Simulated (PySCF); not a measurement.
PySCF was given this input:
```python
from pyscf import gto, scf, mp

mol = gto.Mole()
mol.atom = '''
    O     2.617185    0.519148   -0.010824
    C     1.426228    0.282908   -0.005899
    C     0.411737    1.354708    0.041550
    C    -0.897307    1.095045    0.046964
    C    -1.426228   -0.282908    0.005899
    O    -2.617185   -0.519148    0.010824
    C    -0.411737   -1.354708   -0.041550
    C     0.897307   -1.095045   -0.046964
    H     0.796049    2.364949    0.071695
    H    -1.637875    1.882153    0.081761
    H    -0.796049   -2.364949   -0.071695
    H     1.637875   -1.882153   -0.081761
'''
mol.basis = '6-31g*'
mol.charge = 0
mol.spin = 0
mol.verbose = 4
mol.build()

mf = scf.RHF(mol)
mf.kernel()

pt = mp.MP2(mf, frozen=8)
pt.kernel()
print('E(MP2) = %.10f' % pt.e_tot)
```

Task: Predict the SCF-reference Mulliken (on the basis functions themselves) charges in atom order from MP2/6-31G* (PySCF).

Result: O1 -0.54, C2 0.53, C3 -0.25, C4 -0.25, C5 0.53, O6 -0.54, C7 -0.25, C8 -0.25, H9 0.25, H10 0.25, H11 0.25, H12 0.25

Task: What SCF-reference HOMO-LUMO gap does MP2/6-31G* give?

Result: 11.34 eV

Task: Predict the SCF-reference dipole moment from MP2/6-31G*.

Result: 0.00 D

Task: What total energy does MP2/6-31G* give?

Result: -380.3088 Eh

Task: What is the computed number of basis functions (MP2/6-31G*)?

Result: 120

Task: Give the nuclear repulsion energy at the level MP2/6-31G*.

Result: 323.8259 Eh

Task: Roughly what does it cost on one core?

Result: roughly 12 core-seconds.
